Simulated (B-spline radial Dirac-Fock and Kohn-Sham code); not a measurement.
The computed values come from a radial atomic solver: Dirac-Fock ΔSCF + Breit + QED. Free neutral atoms.

Question: Order these X-ray lines by photon energy, lowest first.
A. I Lα1
B. Cf Mγ
C. Md Mζ1
D. Te Lβ6
E. Ag Lγ3
F. Pd Lβ3

Answer: F (3076.2 eV), C (3190.2 eV), E (3752.0 eV), A (3938.5 eV), D (4164.3 eV), B (4189.9 eV).
